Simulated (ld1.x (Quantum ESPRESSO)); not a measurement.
# Te: RRKJ pseudisation with LDA (PZ), scalar-relativistic reference atom.

ld1.x (Quantum ESPRESSO) 7.5 input, shortened:

```
&input
   title='Te', zed=52., rel=1, dft='PZ', iswitch=3,
   config='[Kr] 4d10 5s1 5p5'
 /
 &inputp
   pseudotype=2, tm=.false., rho0=0.001, lloc=1,
   nlcc=.true., rcore=0.85
 /
3
5S  1  0   1.00   0.00  1.50  1.50  0.0
4D  3  2  10.00   0.00  1.40  1.40  0.0
5P  2  1   5.00   0.00  1.65  1.65  0.0
 &test
   configts(1)='4d10 5s1 5p5'
 /
```

All-electron outer shells of the reference configuration (LDA (PZ), scalar-relativistic, ld1.x):

| shell | level (eV) | outermost node (bohr) | outermost maximum (bohr) |
| --- | --- | --- | --- |
| 4s | -165.39 | 0.38 | 0.70 |
| 4p | -115.58 | 0.38 | 0.74 |
| 4d | -43.03 | 0.36 | 0.81 |
| 5s | -16.12 | 0.91 | 1.77 |
| 5p | -6.66 | 1.00 | 2.14 |

(1) Does the generator finish with these settings?

Results:

(1) No. ld1.x (Quantum ESPRESSO) 7.5 stopped with "compute_chi: n is too large": the Bessel-function wave could not be built (negative determinant in compute_phi), and the routine for χ then failed on it.

The run behind this lasted 0.17 s of wall time on one thread (processor not recorded).
